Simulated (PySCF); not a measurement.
Radial density of Rn⁵⁸⁺ (radon, charge +58)

PW91, [Ar] 3d10, closed-shell 1S. Computed with PySCF 2.14 in an even-tempered Gaussian basis (17 s from 16 bohr⁻², ratio 2.5; 13 p from 20 bohr⁻², ratio 2.5; 7 d from 20 bohr⁻², ratio 2.5; 4 f from 84 bohr⁻², ratio 2.7; 3 g from 130 bohr⁻², ratio 2.7), with the spin-free X2C one-electron Hamiltonian (Gaussian nucleus).

```csv
r (bohr),4πr²ρ (e/bohr)
0.0135,114.9
0.0226,107.7
0.0381,152.0
0.0640,137.7
0.108,126.1
0.181,96.81
0.305,7.209
0.512,0.02630
```

Densities and radii are taken from the X2C orbitals without a picture-change correction, which distorts them close to the nucleus.

Spin-orbit coupling, which splits the p, d and f shells strongly at this Z, is absent.
